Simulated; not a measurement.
Geometry (Å), basis def2-TZVPD:
```xyz
1

Al     0.00000     0.00000     0.00000
```

Output of a run of the program:

```
Functional definition: r2SCAN
integrals: 0.01 GiB planned
264 factors; their error is unknown
mean field: 0.10 GiB planned
mean field evaluation 1: about -6594.1443 eV, gradient 5.6e0 eV
mean field evaluation 2: about -6594.3645 eV, gradient 4.5e0 eV
mean field evaluation 4: about -6594.4552 eV, gradient 1.5e-1 eV
mean field evaluation 8: about -6594.4550 eV, gradient 6.1e-4 eV
mean field evaluation 16: about -6592.4313 eV, gradient 4.4e0 eV
mean field evaluation 32: about -6594.4550 eV, gradient 2.6e-5 eV
mean field evaluation 64: about -6594.4166 eV, gradient 1.5e0 eV
mean field -6594.45498182 eV, -242.3417506996 hartree, gradient 1.8e-5 eV, S^2 2.012730; 7 other end points of the search recorded, 0 dependent functions left out
reference -6594.45499893 eV, -242.3417513285 hartree; 8, 6 occupied and 35, 37 virtual orbitals, 264 factors
Total energy: -6594.45499893 eV, -242.3417513285 hartree
```

Write an input that produces this run.

One answer among several that fit: 
Input:
```yaml
crystal:
  periodic: [false, false, false]
  atoms:
    - {symbol: Al, position_ang: [0.00000000, 0.00000000, 0.00000000]}
basis:
  gaussian:
    orbitals: def2-TZVPD
hamiltonian:
  xc: {name: r2SCAN}
total_charge: -1
magnetization: {spin_polarized: true, initial_magnetization: 2}
scf: {lower_state_search: full}
```
